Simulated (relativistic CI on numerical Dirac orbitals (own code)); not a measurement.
# Calculated levels, Fl68+

Calculated at this level of theory: Dirac-Coulomb-Breit CI, KLI orbitals optimised for each configuration, model QED (radiative potential, 1s self-energy scaled to tabulated hydrogen-like ionisation energies up to Z = 110 and extrapolated), unscaled Slater integrals (own radial code, finite nucleus).

Configuration list (outside the closed core [Ar] 3d10): 4s2 4p6 4d10, 4s2 4p6 4d9 4f, 4s2 4p5 4d10 4f, 4s 4p6 4d10 4f, 4s2 4p6 4d9 5s, 4s2 4p6 4d9 5p, 4s2 4p6 4d9 5d, 4s2 4p5 4d10 5s, 4p6 4d10 4f2, 4p6 4d9 4f3, 4p5 4d10 4f3, 4p6 4d9 4f2 5s, 4p6 4d9 4f2 5p, 4p6 4d9 4f2 5d. Double excitations out of closed p, d and f shells are left out; levels of such configurations are missing from the list, as are those of other unlisted configurations, and high levels can miss mixing partners. These lack a partner that the ground configuration has and come out too high: 4s2 4p5 4d10 5s.

| No. | Configuration | Term | J | E (Ry) | % | Landé g | jj configuration (%) |
| --- | --- | --- | --- | --- | --- | --- | --- |
| 1 | 4s2 4p6 4d10 | 1S | 0 | 0.000 | 100 |  | closed (100) |
| 2 | 4s2 4p6 4d9 4f | 3P° | 0 | 28.370 | 100 |  | 4d5/2^5 4f5/2 (100) |
| 3 | 4s2 4p6 4d9 4f | 3P° | 1 | 28.910 | 65 | 1.139 | 4d5/2^5 4f5/2 (97) |
| 4 | 4s2 4p6 4d9 4f | 3H° | 5 | 29.298 | 53 | 1.015 | 4d5/2^5 4f5/2 (100) |
| 5 | 4s2 4p6 4d9 4f | 3D° | 2 | 29.464 | 52 | 1.043 | 4d5/2^5 4f5/2 (100) |
| 6 | 4s2 4p6 4d9 4f | 3F° | 3 | 29.832 | 54 | 1.034 | 4d5/2^5 4f5/2 (99) |
| 7 | 4s2 4p6 4d9 4f | 3G° | 4 | 29.899 | 51 | 1.015 | 4d5/2^5 4f5/2 (100) |
| 8 | 4s2 4p6 4d9 4f | 3H° | 6 | 32.842 | 100 | 1.155 | 4d5/2^5 4f7/2 (100) |
| 9 | 4s2 4p6 4d9 4f | 1D° | 2 | 33.013 | 51 | 1.121 | 4d5/2^5 4f7/2 (99) |
| 10 | 4s2 4p6 4d9 4f | 3F° | 4 | 33.562 | 66 | 1.149 | 4d5/2^5 4f7/2 (100) |
| 11 | 4s2 4p6 4d9 4f | 3G° | 5 | 33.794 | 82 | 1.152 | 4d5/2^5 4f7/2 (100) |
| 12 | 4s2 4p6 4d9 4f | 3D° | 3 | 33.886 | 48 | 1.131 | 4d5/2^5 4f7/2 (99) |
| 13 | 4s2 4p6 4d9 4f | 3D° | 1 | 35.438 | 47 | 0.896 | 4d5/2^5 4f7/2 (84) |
| 14 | 4s2 4p6 4d9 4f | 3H° | 4 | 41.172 | 83 | 0.823 | 4d3/2^3 4d5/2^6 4f5/2 (100) |
| 15 | 4s2 4p6 4d9 4f | 3F° | 2 | 41.503 | 52 | 0.852 | 4d3/2^3 4d5/2^6 4f5/2 (100) |
| 16 | 4s2 4p6 4d9 4f | 3G° | 3 | 42.200 | 69 | 0.824 | 4d3/2^3 4d5/2^6 4f5/2 (100) |
| 17 | 4s2 4p6 4d9 4f | 3P° | 2 | 44.761 | 48 | 1.270 | 4d3/2^3 4d5/2^6 4f7/2 (99) |
| 18 | 4s2 4p6 4d9 4f | 1P° | 1 | 45.190 | 75 | 0.931 | 4d3/2^3 4d5/2^6 4f5/2 (87) |
| 19 | 4s2 4p6 4d9 4f | 3H° | 5 | 45.191 | 46 | 1.029 | 4d3/2^3 4d5/2^6 4f7/2 (100) |
| 20 | 4s2 4p6 4d9 4f | 3F° | 3 | 45.610 | 42 | 1.129 | 4d3/2^3 4d5/2^6 4f7/2 (100) |
| 21 | 4s2 4p6 4d9 4f | 3G° | 4 | 45.756 | 47 | 1.062 | 4d3/2^3 4d5/2^6 4f7/2 (100) |
| 22 | 4s2 4p5 4d10 4f | 3D | 1 | 68.330 | 100 | 0.488 | 4p3/2^3 4f5/2 (100) |
| 23 | 4s2 4p5 4d10 4f | 3G | 4 | 68.940 | 54 | 1.023 | 4p3/2^3 4f5/2 (100) |
| 24 | 4s2 4p5 4d10 4f | 3D | 2 | 69.090 | 52 | 0.926 | 4p3/2^3 4f5/2 (98) |
| 25 | 4s2 4p5 4d10 4f | 3F | 3 | 69.395 | 51 | 0.986 | 4p3/2^3 4f5/2 (100) |
| 26 | 4s2 4p5 4d10 4f | 3G | 5 | 72.462 | 100 | 1.188 | 4p3/2^3 4f7/2 (100) |
| 27 | 4s2 4p5 4d10 4f | 1F | 3 | 72.925 | 44 | 1.129 | 4p3/2^3 4f7/2 (100) |
| 28 | 4s2 4p5 4d10 4f | 3F | 4 | 73.363 | 71 | 1.167 | 4p3/2^3 4f7/2 (100) |
| 29 | 4s2 4p5 4d10 4f | 1D | 2 | 73.450 | 62 | 0.997 | 4p3/2^3 4f7/2 (98) |
| 30 | 4s2 4p6 4d9 5s | 3D | 3 | 93.742 | 100 | 1.321 | 4d5/2^5 5s (100) |
| 31 | 4s2 4p6 4d9 5s | 1D | 2 | 93.932 | 59 | 1.055 | 4d5/2^5 5s (100) |
| 32 | 4s2 4p6 4d9 5p | 3P° | 2 | 102.306 | 49 | 1.281 | 4d5/2^5 5p1/2 (100) |
| 33 | 4s2 4p6 4d9 5p | 3F° | 3 | 102.425 | 45 | 1.098 | 4d5/2^5 5p1/2 (100) |
| 34 | 4s2 4p6 4d9 5s | 3D | 1 | 105.841 | 100 | 0.484 | 4d3/2^3 4d5/2^6 5s (100) |
| 35 | 4s2 4p6 4d9 5s | 3D | 2 | 105.952 | 59 | 1.085 | 4d3/2^3 4d5/2^6 5s (100) |
| 36 | 4s2 4p6 4d9 5p | 3F° | 2 | 114.420 | 75 | 0.751 | 4d3/2^3 4d5/2^6 5p1/2 (100) |
| 37 | 4s2 4p6 4d9 5p | 3D° | 1 | 114.734 | 50 | 0.823 | 4d3/2^3 4d5/2^6 5p1/2 (100) |
| 38 | 4s2 4p6 4d9 5p | 1P° | 1 | 131.997 | 41 | 1.121 | 4d5/2^5 5p3/2 (70) |
| 39 | 4s2 4p6 4d9 5p | 1D° | 2 | 132.009 | 32 | 1.287 | 4d5/2^5 5p3/2 (68) |
| 40 | 4s2 4p6 4d9 5p | 3F° | 4 | 132.405 | 100 | 1.239 | 4d5/2^5 5p3/2 (100) |
| 41 | 4s2 4p6 4d9 5p | 3D° | 3 | 132.814 | 71 | 1.228 | 4d5/2^5 5p3/2 (100) |
| 42 | 4s2 4p5 4d10 5s | 3P° | 2 | 133.771 | 68 | 1.396 | 4p3/2^3 5s (68) |
| 43 | 4s2 4p5 4d10 5s | 1P° | 1 | 134.126 | 47 | 1.127 | 4p3/2^3 5s (70) |
| 44 | 4s2 4p5 4d10 4f | 3G | 3 | 139.961 | 73 | 0.812 | 4p1/2 4p3/2^4 4f5/2 (100) |
| 45 | 4s2 4p5 4d10 4f | 3F | 2 | 140.887 | 44 | 0.877 | 4p1/2 4p3/2^4 4f5/2 (100) |

Energies count from the lowest computed level; ° marks odd parity. Filled j subshells are mostly left out of the jj labels.

The mean weight of the leading LS term, summed over parents, in these 45 levels is 64 %, and that of the leading jj configuration (from the same eigenvectors) 96 %, so jj coupling describes them better and the LS labels are nominal.

At this charge energies of transitions that change n are usually good to better than 1 %, and those within a shell (Δn = 0) to a few per cent.

LS names give the leading component of a level, which can be under half, so a name can repeat, a term be missing and a line seem to break the LS rules.

Timing: the run behind this took 3.2 s of wall time on one thread of Arm Neoverse N1. The host was shared with other jobs, which can slow a run.
